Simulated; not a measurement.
Cf11+, 87 electrons, occupied as [Hg] 5f5 6p2.

Calculated with a radial shooting solver on a logarithmic mesh with Libxc functionals: Dirac Kohn-Sham, LB94 model potential, spin-unpolarised, spherical densities, finite nucleus; open shells fill j = l - 1/2 first; Fermi nuclear charge, rms radius 5.84 fm (estimated from 0.836 A^(1/3) + 0.57 fm).

Energy parts (eV):
| part | energy |
|---|---|
| kinetic | 1144683.87 |
| electron-nucleus | -2345998.49 |
| Hartree | 316644.47 |
(The LB94 potential has no energy functional, so no total or exchange-correlation energy is given.)

Orbitals (lengths in bohr, moments of r in powers of bohr; r(90%) holds 90 % of the orbital's charge):
1s1/2: occ. 2; eigenvalue (eV) -135703.0; <r> 0.01239; r(90%) 0.0231
2s1/2: occ. 2; eigenvalue (eV) -26152.58; <r> 0.05108; r(90%) 0.0813
2p1/2: occ. 2; eigenvalue (eV) -25336.04; <r> 0.04090; r(90%) 0.0699
2p3/2: occ. 4; eigenvalue (eV) -20032.70; <r> 0.05200; r(90%) 0.0846
3s1/2: occ. 2; eigenvalue (eV) -6885.306; <r> 0.1334; r(90%) 0.197
3p1/2: occ. 2; eigenvalue (eV) -6499.633; <r> 0.1247; r(90%) 0.189
3p3/2: occ. 4; eigenvalue (eV) -5258.583; <r> 0.1445; r(90%) 0.217
3d3/2: occ. 4; eigenvalue (eV) -4641.170; <r> 0.1241; r(90%) 0.193
3d5/2: occ. 6; eigenvalue (eV) -4398.886; <r> 0.1299; r(90%) 0.200
4s1/2: occ. 2; eigenvalue (eV) -1960.483; <r> 0.2887; r(90%) 0.413
4p1/2: occ. 2; eigenvalue (eV) -1781.240; <r> 0.2856; r(90%) 0.414
4p3/2: occ. 4; eigenvalue (eV) -1448.901; <r> 0.3237; r(90%) 0.467
4d3/2: occ. 4; eigenvalue (eV) -1161.765; <r> 0.3178; r(90%) 0.470
4d5/2: occ. 6; eigenvalue (eV) -1101.973; <r> 0.3288; r(90%) 0.485
4f5/2: occ. 6; eigenvalue (eV) -724.4537; <r> 0.3120; r(90%) 0.479
4f7/2: occ. 8; eigenvalue (eV) -707.9448; <r> 0.3172; r(90%) 0.487
5s1/2: occ. 2; eigenvalue (eV) -593.0303; <r> 0.5855; r(90%) 0.826
5p1/2: occ. 2; eigenvalue (eV) -519.3050; <r> 0.6028; r(90%) 0.857
5p3/2: occ. 4; eigenvalue (eV) -432.0411; <r> 0.6819; r(90%) 0.967
5d3/2: occ. 4; eigenvalue (eV) -322.4285; <r> 0.7407; r(90%) 1.07
5d5/2: occ. 6; eigenvalue (eV) -309.1371; <r> 0.7657; r(90%) 1.10
6s1/2: occ. 2; eigenvalue (eV) -229.0682; <r> 1.176; r(90%) 1.64
6p1/2: occ. 2; eigenvalue (eV) -202.9465; <r> 1.249; r(90%) 1.75
5f5/2: occ. 5; eigenvalue (eV) -185.4115; <r> 0.9390; r(90%) 1.41
5f7/2: occ. 0; eigenvalue (eV) -183.0178; <r> 0.9533; r(90%) 1.43
6p3/2: occ. 0; eigenvalue (eV) -181.3467; <r> 1.388; r(90%) 1.93
6d3/2: occ. 0; eigenvalue (eV) -144.3597; <r> 1.583; r(90%) 2.21
6d5/2: occ. 0; eigenvalue (eV) -141.1365; <r> 1.620; r(90%) 2.26
7s1/2: occ. 0; eigenvalue (eV) -123.8721; <r> 2.058; r(90%) 2.83

The highest occupied level is 5f5/2 at -185.41 eV. Summed over all electrons, <r^2> = 25.79 bohr^2, which gives a Langevin (diamagnetic) susceptibility term of -20.4 x 10^-6 cm^3/mol. The density falls to 0.001 e/bohr^3 at r = 2.46 bohr. For comparison, the ionisation energy in NIST's Atomic Spectra Database is 201 eV (theoretical). In exact Kohn-Sham theory the highest level is minus the ionisation energy, but local and semilocal functionals leave it too shallow, through self-interaction and a potential that decays too fast; potentials with the right tail come closer. The electron density at the nucleus is 1.029e+07 e/bohr^3.

Beside tabulated values, note that spin-unpolarised runs miss the spin-polarisation part of the exchange energy of open shells.

Time and hardware: the calculation behind this took 0.25 s (wall time) on one thread (processor not recorded).
